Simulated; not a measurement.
Species: V19+. Configuration: [He] 2s2.

Method: scalar-relativistic Kohn-Sham, exchange-only LDA, spin-polarised, spherical densities, point nucleus; computed with a radial shooting solver on a logarithmic mesh with Libxc functionals.

Energy parts (eV):
part                  energy
total             -17094.355
kinetic            17322.631
electron-nucleus  -35425.939
Hartree             1447.447
exchange            -438.495

Orbitals (lengths in bohr, moments of r in powers of bohr; r(90%) holds 90 % of the orbital's charge):
orbital,occ.,eigenvalue (eV),r(90%),<1/r>,<r^4>
1s,2,-6452.173,0.118,22.91,0.00008749
2s,2,-1444.363,0.423,5.397,0.01334
2p,0,-1389.885,0.382,5.303,0.008764
3s,0,-605.2150,0.932,2.310,0.3226

The highest occupied level is 2s at -1444.4 eV. For comparison, the ionisation energy in NIST's Atomic Spectra Database is 1486.7 eV (semi-empirical). In exact Kohn-Sham theory the highest level is minus the ionisation energy, but local and semilocal functionals leave it too shallow, through self-interaction and a potential that decays too fast; potentials with the right tail come closer.

Cost: the run behind this needed 0.08 s on one thread (processor not recorded).
